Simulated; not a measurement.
Isolated molecules relaxed with PBE0-D4/def2-TZVP; ΔE leaves out vibrations. CCSD(T)/CBS is the MP2 limit (def2-TZVPP, def2-QZVPP) plus CCSD(T) − MP2 in def2-TZVPP, frozen cores. This one scheme is used for every species. Functionals use def2-TZVPP. For Se outer-core shells are correlated without core-valence functions, which leaves a few kJ/mol of doubt a bond. Scalar relativity is left out up to krypton. Each species was taken in one conformer, which may not be the lowest.

`C[Se]B(F)F` + H₂O → `OB(F)F` + `C[SeH]`  (formal hydrolysis of a B–Se bond)

```json
{"level": "r2SCANh-D4", "ΔE (kJ/mol)": "-72.9"}
{"level": "r2SCAN0-D4", "ΔE (kJ/mol)": "-75.2"}
{"level": "BHLYP-D4", "ΔE (kJ/mol)": "-81.6"}
{"level": "ωB97M-V", "ΔE (kJ/mol)": "-75.0"}
{"level": "r2SCAN", "ΔE (kJ/mol)": "-72.2"}
{"level": "r2SCANh", "ΔE (kJ/mol)": "-74.0"}
{"level": "CCSD/def2-TZVPP", "ΔE (kJ/mol)": "-77.4"}
{"level": "SCS-MP2/def2-QZVPP", "ΔE (kJ/mol)": "-71.4"}
```

Problem. What does CCSD(T)/CBS give? (An estimate is asked.)

Solution. Computed: -67.5 kJ/mol. The listed levels differ from it by -5.4, -7.7, -14.1, -7.5, -4.7, -6.5, -9.9, -3.9 kJ/mol.

Largest T1 diagnostic among the species: 0.012.

From PBE to PBE0 (25 % exact exchange), in def2-TZVPP and without D4, ΔE moves by −5.7 kJ/mol. The D4 term adds +6.2 kJ/mol with B3LYP and +3.4 kJ/mol with PBE0; it sums over pairs of atoms, weighted by their polarisabilities, and B3LYP, whose exchange is more repulsive, gets the larger term. At CCSD(T), def2-SVP lies −29.7 kJ/mol from the extrapolated value and def2-TZVPP −5.5 kJ/mol.

B3LYP here is the variant with VWN-RPA as its local correlation; programs differ in this.

CCSD(T)/CBS has its own doubt, a few kJ/mol and more with outer-core shells, so smaller differences from it don't rank the levels.

Wall times of runs on species here (3 to 8 atoms): CCSD(T)/def2-SVP single point (4 runs), 0.15 to 6.5 s each; BHLYP-D4/def2-TZVPP single point (4 runs), 0.25 to 2.5 s each; r2SCANh-D4/def2-TZVPP single point (4 runs), 0.4 to 4 s each; PBE0-D4/def2-TZVP relaxation (4 runs), 0.8 to 24 s each; MP2/def2-QZVPP single point (2 runs), 9.5 to 17 s each; CCSD(T)/def2-QZVPP single point (2 runs), 1.4 to 68 s each. They ran on 2 to 4 threads of Arm Neoverse V1 or Intel Xeon Platinum 8259CL (where recorded). Some hosts were shared with other jobs. The program was a development build.
